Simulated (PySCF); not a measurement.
Isomers of C4H12AlN side by side.

PySCF, wB97X-D/def2-SVPD, density fitting, gas phase; each molecule at its own PBE0-D3(BJ)/def2-SVP geometry, one conformer. Singlet excitations by full TDDFT with frozen cores, triplets by Tamm–Dancoff TDDFT and ionisation energies by ΔSCF, from the lowest of the holes tried. 

Torsions of the conformers computed, which needn't be the lowest (atom-mapped SMILES):
- `[NH3+:1][AlH2-:2][CH:3]1[CH2:4][CH2:5][CH2:6]1`: N1–Al2–C3–C4 -132°
- `[CH3:1]/[CH:2]=[CH:3]\[CH2:4][AlH2-:5][NH3+:6]`: C2–C3–C4–Al5 95°, C3–C4–Al5–N6 -40°
- `[CH3:1]/[CH:2]=[CH:3]/[CH2:4][AlH2-:5][NH3+:6]`: C2–C3–C4–Al5 97°, C3–C4–Al5–N6 -47°
- `[CH3:1][CH2:2][CH2:3][N:4]([CH3:5])[AlH2:6]`: C1–C2–C3–N4 -67°, C2–C3–N4–C5 169°
- `[CH3:1][N@H+:2]([AlH3-:3])[CH:4]1[CH2:5][CH2:6]1`: C1–N2–C4–C5 -149°
- `[CH2:1]=[CH:2][CH2:3][N@@H+:4]([CH3:5])[AlH3-:6]`: C1–C2–C3–N4 112°, C2–C3–N4–C5 67°

Reference: `[NH3+][AlH2-][CH]1CCC1`, with HOMO energy -8.35 eV, LUMO energy 1.13 eV, lowest singlet excitation 5.80 eV, lowest triplet excitation 5.69 eV, mean polarisability 87.7 au, dipole moment 5.43 D and vertical ionisation energy 8.46 eV.

Changes against it:

```tsv
molecule	Δ electronic energy (kcal/mol)	Δ HOMO energy (eV)	Δ LUMO energy (eV)	Δ lowest singlet excitation (eV)	Δ lowest triplet excitation (eV)	Δ mean polarisability (au)	Δ dipole moment (D)	Δ vertical ionisation energy (eV)
C/C=C/[CH2][AlH2-][NH3+]	-11.7	+0.46	+0.28	-0.15	-1.66	+6.9	-1.17	-0.48
C[N@H+]([AlH3-])C1CC1	+15.0	-0.84	+0.59	+0.91	+0.74	+0.2	+0.04	+1.21
C=CC[N@@H+](C)[AlH3-]	+13.1	-0.92	-0.03	+0.85	-1.21	+4.7	+0.08	+1.30
```

Rows whose labels were lost:

| row | Δ electronic energy (kcal/mol) | Δ HOMO energy (eV) | Δ LUMO energy (eV) | Δ lowest singlet excitation (eV) | Δ lowest triplet excitation (eV) | Δ mean polarisability (au) | Δ dipole moment (D) | Δ vertical ionisation energy (eV) |
| --- | --- | --- | --- | --- | --- | --- | --- | --- |
| P | -10.4 | +0.12 | -0.25 | -0.71 | -1.41 | 0.0 | -4.31 | -0.20 |
| Q | -11.4 | +0.42 | +0.26 | -0.12 | -1.58 | +5.5 | -1.20 | -0.44 |

Question: Which row belongs to which of `C/C=C\[CH2][AlH2-][NH3+]` and `CCC[N](C)[AlH2]`?

Answer: P = `CCC[N](C)[AlH2]` and Q = `C/C=C\[CH2][AlH2-][NH3+]`. P and Q are told apart most clearly by the dipole moment (-4.31 against -1.20 D); Q comes close to the labelled row of `C/C=C/[CH2][AlH2-][NH3+]` in every column.

Question: Which row has the smallest HOMO–LUMO gap and which the largest, and does the HOMO or the LUMO shift more there?

Answer: Smallest, counted from the reference: P, -0.37 eV (HOMO +0.12, LUMO -0.25), the larger shift being that of the LUMO. Largest: `C[N@H+]([AlH3-])C1CC1`, +1.43 eV (HOMO -0.84, LUMO +0.59), the larger shift being that of the HOMO.

Note: wB97X-D ran without an empirical dispersion term, which enters the total energy and its gradient alone.

Time and hardware: 6 timed runs behind this (TDDFT wB97X-D/def2-SVPD; inputs of 18 atoms) needed 80 s to 4 min of wall time each (median 2.4 min), on one thread (processor not recorded).
